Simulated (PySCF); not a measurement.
PySCF input (HF/def2-TZVPD):

```python
from pyscf import gto, scf, dft

mol = gto.M(
    atom='''
    C    -2.26044247   -0.24252192   -0.05340764
    C    -0.82067744    0.26253588   -0.14936143
    C     0.25189949   -0.73028271    0.27140453
    C     1.80661687   -0.21263278    0.18673843
    O     1.88073195    0.95322808   -0.21320112
    H    -2.41248798   -1.12662500   -0.68090014
    H    -2.99188114    0.51702024   -0.36955268
    H    -2.51031043   -0.53279875    0.97215867
    H    -0.70816362    1.17081772    0.45296133
    H    -0.61206232    0.58579998   -1.17528924
    H     0.11025669   -1.05757532    1.31186212
    H     0.21441439   -1.64505429   -0.33787460
    ''',
    basis='def2-tzvpd',
    charge=-1,
    spin=0,
    verbose=4,
)

mf = scf.RHF(mol).density_fit(auxbasis='def2-universal-jkfit')
mf.conv_tol = 1e-9
mf.max_cycle = 100
mf.max_memory = 1500
mf.kernel()
if not mf.converged:
    mf = mf.newton()
    mf.kernel(mf.make_rdm1())
mf.analyze()
```

Output:

```
PySCF version 2.14.0

[INPUT] verbose = 4
[INPUT] num. atoms = 12
[INPUT] num. electrons = 40
[INPUT] charge = -1
[INPUT] spin (= nelec alpha-beta = 2S) = 0
[INPUT] symmetry False subgroup None
[INPUT] Mole.unit = angstrom
[INPUT] Symbol           X                Y                Z      unit          X                Y                Z       unit  Magmom
[INPUT]  1 C     -2.260442470000  -0.242521920000  -0.053407640000 AA   -4.271617188635  -0.458300008004  -0.100925812559 Bohr   0.0
[INPUT]  2 C     -0.820677440000   0.262535880000  -0.149361430000 AA   -1.550855598209   0.496120911072  -0.282252196273 Bohr   0.0
[INPUT]  3 C      0.251899490000  -0.730282710000   0.271404530000 AA    0.476021047018  -1.380034315405   0.512880230666 Bohr   0.0
[INPUT]  4 C      1.806616870000  -0.212632780000   0.186738430000 AA    3.414011096319  -0.401817719305   0.352884489631 Bohr   0.0
[INPUT]  5 O      1.880731950000   0.953228080000  -0.213201120000 AA    3.554068299219   1.801340005445  -0.402891726251 Bohr   0.0
[INPUT]  6 H     -2.412487980000  -1.126625000000  -0.680900140000 AA   -4.558941561005  -2.129012695088  -1.286714782778 Bohr   0.0
[INPUT]  7 H     -2.991881140000   0.517020240000  -0.369552680000 AA   -5.653835951851   0.977026654457  -0.698353353799 Bohr   0.0
[INPUT]  8 H     -2.510310430000  -0.532798750000   0.972158670000 AA   -4.743799200339  -1.006843717011   1.837113635921 Bohr   0.0
[INPUT]  9 H     -0.708163620000   1.170817720000   0.452961330000 AA   -1.338235293181   2.212524832588   0.855972858719 Bohr   0.0
[INPUT] 10 H     -0.612062320000   0.585799980000  -1.175289240000 AA   -1.156630155966   1.107001525976  -2.220974780748 Bohr   0.0
[INPUT] 11 H      0.110256690000  -1.057575320000   1.311862120000 AA    0.208354947501  -1.998527710899   2.479060119991 Bohr   0.0
[INPUT] 12 H      0.214414390000  -1.645054290000  -0.337874600000 AA    0.405184474266  -3.108702068141  -0.638490458447 Bohr   0.0

nuclear repulsion = 160.853284524333
number of shells = 101
number of NR pGTOs = 340
number of NR cGTOs = 251
basis = def2-tzvpd
ecp = {}

******** <class 'pyscf.df.df_jk.DFRHF'> ********
method = DFRHF
initial guess = minao
damping factor = 0
level_shift factor = 0
DIIS = <class 'pyscf.scf.diis.CDIIS'>
diis_start_cycle = 1
diis_space = 8
diis_damp = 0
SCF conv_tol = 1e-09
SCF conv_tol_grad = None
SCF max_cycles = 100
direct_scf = False
Set gradient conv threshold to 3.16228e-05
Initial guess from minao.
******** <class 'pyscf.df.df.DF'> ********
auxbasis = def2-universal-jkfit
init E= -230.844488876922
  HOMO = -0.130915013330743  LUMO = 0.0254101614134221  gap/eV = 4.25382
cycle= 1 E= -230.295090834406  delta_E= 0.549  |g|= 0.701  |ddm|= 3.36
  HOMO = 0.0294243697379777  LUMO = 0.171884681083185  gap/eV = 3.87654
cycle= 2 E= -230.361442202354  delta_E= -0.0664  |g|= 0.568  |ddm|= 4.32
  HOMO = -0.0375780019280647  LUMO = 0.178163950415978  gap/eV = 5.87064
cycle= 3 E= -230.418381758858  delta_E= -0.0569  |g|= 0.072  |ddm|= 1.25
  HOMO = -0.0569557701747065  LUMO = 0.182145625748316  gap/eV = 6.50628
cycle= 4 E= -230.420654141873  delta_E= -0.00227  |g|= 0.019  |ddm|= 0.341
  HOMO = -0.0518837279562341  LUMO = 0.18133201123339  gap/eV = 6.34612
cycle= 5 E= -230.42084806349  delta_E= -0.000194  |g|= 0.00782  |ddm|= 0.197
  HOMO = -0.0531542938617484  LUMO = 0.181104859802375  gap/eV = 6.37452
cycle= 6 E= -230.420899094905  delta_E= -5.1e-05  |g|= 0.00321  |ddm|= 0.109
[...]
cycle= 11 E= -230.420912465637  delta_E= -8.43e-10  |g|= 8.32e-06  |ddm|= 0.00101
  HOMO = -0.0532461415357695  LUMO = 0.180959265042837  gap/eV = 6.37305
Extra cycle  E= -230.42091246569  delta_E= -5.38e-11  |g|= 4.26e-06  |ddm|= 0.000196
converged SCF energy = -230.42091246569
**** SCF Summaries ****
Total Energy =                        -230.420912465690492
Nuclear Repulsion Energy =             160.853284524333333
One-electron Energy =                 -639.219835107067411
Two-electron Energy =                  247.945638117043558
Two-electron Coulomb Energy =          279.564396895639845
DFT Exchange-Correlation Energy =      -31.618758778596288
HOMO-LUMO gap [eV] =                     6.373053726381510
**** MO energy ****
MO #1   energy= -20.3020728197537  occ= 2
MO #2   energy= -11.0814403143523  occ= 2
MO #3   energy= -11.0548135325108  occ= 2
MO #4   energy= -11.0491475792545  occ= 2
MO #5   energy= -11.0223036004516  occ= 2
MO #6   energy= -1.1240284218856   occ= 2
MO #7   energy= -0.894122172362302 occ= 2
MO #8   energy= -0.768482765912591 occ= 2
MO #9   energy= -0.646665057119865 occ= 2
MO #10  energy= -0.496212589100669 occ= 2
MO #11  energy= -0.469668235919475 occ= 2
MO #12  energy= -0.432322879215139 occ= 2
MO #13  energy= -0.394837326599734 occ= 2
MO #14  energy= -0.382098748532825 occ= 2
MO #15  energy= -0.33506470036974  occ= 2
MO #16  energy= -0.31930937634683  occ= 2
MO #17  energy= -0.307052449475765 occ= 2
MO #18  energy= -0.268381688058218 occ= 2
MO #19  energy= -0.26302510057783  occ= 2
MO #20  energy= -0.0532461415357695 occ= 2
MO #21  energy= 0.180959265042837  occ= 0
MO #22  energy= 0.208342670192309  occ= 0
MO #23  energy= 0.224261320986124  occ= 0
MO #24  energy= 0.246380397375112  occ= 0
MO #25  energy= 0.247530145597071  occ= 0
MO #26  energy= 0.275273291892895  occ= 0
MO #27  energy= 0.2753899609464    occ= 0
MO #28  energy= 0.283089869019942  occ= 0
MO #29  energy= 0.294559883076234  occ= 0
MO #30  energy= 0.299148519313924  occ= 0
MO #31  energy= 0.322920883138877  occ= 0
MO #32  energy= 0.32625441754028   occ= 0
MO #33  energy= 0.349720554864168  occ= 0
MO #34  energy= 0.354750688253629  occ= 0
MO #35  energy= 0.356741707120334  occ= 0
MO #36  energy= 0.380575733153481  occ= 0
MO #37  energy= 0.384456758898419  occ= 0
MO #38  energy= 0.402659560382017  occ= 0
MO #39  energy= 0.412975247487325  occ= 0
MO #40  energy= 0.423436077241151  occ= 0
MO #41  energy= 0.428973845926915  occ= 0
MO #42  energy= 0.437392336586857  occ= 0
MO #43  energy= 0.444060348387773  occ= 0
MO #44  energy= 0.454029725577077  occ= 0
MO #45  energy= 0.477413335107386  occ= 0
MO #46  energy= 0.488845053796151  occ= 0
MO #47  energy= 0.500766184138123  occ= 0
MO #48  energy= 0.502748623469188  occ= 0
MO #49  energy= 0.51042901921075   occ= 0
MO #50  energy= 0.514771602453489  occ= 0
MO #51  energy= 0.524410363258593  occ= 0
MO #52  energy= 0.530144398373929  occ= 0
MO #53  energy= 0.541531280390523  occ= 0
MO #54  energy= 0.545319520751547  occ= 0
MO #55  energy= 0.549424714764545  occ= 0
MO #56  energy= 0.563309187536822  occ= 0
MO #57  energy= 0.575392686366915  occ= 0
MO #58  energy= 0.580328691727664  occ= 0
MO #59  energy= 0.581720967831058  occ= 0
MO #60  energy= 0.58434834825011   occ= 0
MO #61  energy= 0.593570614912477  occ= 0
MO #62  energy= 0.601940416749101  occ= 0
MO #63  energy= 0.611589169622238  occ= 0
MO #64  energy= 0.62663887161197   occ= 0
MO #65  energy= 0.637445216974875  occ= 0
MO #66  energy= 0.643099334958328  occ= 0
MO #67  energy= 0.651579937720244  occ= 0
MO #68  energy= 0.656544703685059  occ= 0
MO #69  energy= 0.657405979955029  occ= 0
MO #70  energy= 0.667878059607152  occ= 0
MO #71  energy= 0.687995476762527  occ= 0
MO #72  energy= 0.688681387105966  occ= 0
MO #73  energy= 0.700449352234545  occ= 0
MO #74  energy= 0.701097229037394  occ= 0
MO #75  energy= 0.719723777063389  occ= 0
MO #76  energy= 0.7257938816596    occ= 0
MO #77  energy= 0.73307679461368   occ= 0
MO #78  energy= 0.746195305725536  occ= 0
MO #79  energy= 0.771502018827862  occ= 0
MO #80  energy= 0.790557789162633  occ= 0
MO #81  energy= 0.801241520170739  occ= 0
MO #82  energy= 0.825849964129326  occ= 0
MO #83  energy= 0.832957467475596  occ= 0
MO #84  energy= 0.845737126955807  occ= 0
MO #85  energy= 0.881208344835428  occ= 0
MO #86  energy= 0.895939671289755  occ= 0
MO #87  energy= 0.901766723309243  occ= 0
MO #88  energy= 0.922054768686193  occ= 0
MO #89  energy= 0.941614986385943  occ= 0
MO #90  energy= 0.951645033237609  occ= 0
MO #91  energy= 0.954059169074159  occ= 0
MO #92  energy= 0.96258300440983   occ= 0
MO #93  energy= 0.97666950929849   occ= 0
MO #94  energy= 0.994314910075745  occ= 0
MO #95  energy= 1.0004401290561    occ= 0
MO #96  energy= 1.0151738417484    occ= 0
MO #97  energy= 1.0168232702208    occ= 0
MO #98  energy= 1.01934657663069   occ= 0
MO #99  energy= 1.03542885792684   occ= 0
MO #100 energy= 1.04775264473148   occ= 0
MO #101 energy= 1.06466844701555   occ= 0
MO #102 energy= 1.06734298360243   occ= 0
MO #103 energy= 1.09695502837703   occ= 0
MO #104 energy= 1.1078821969553    occ= 0
MO #105 energy= 1.1267547570368    occ= 0
MO #106 energy= 1.12895668123098   occ= 0
MO #107 energy= 1.16662611947952   occ= 0
[...]
```

It need not be the lowest isomer of its formula. Whether it binds its extra electron was not tested at this geometry.
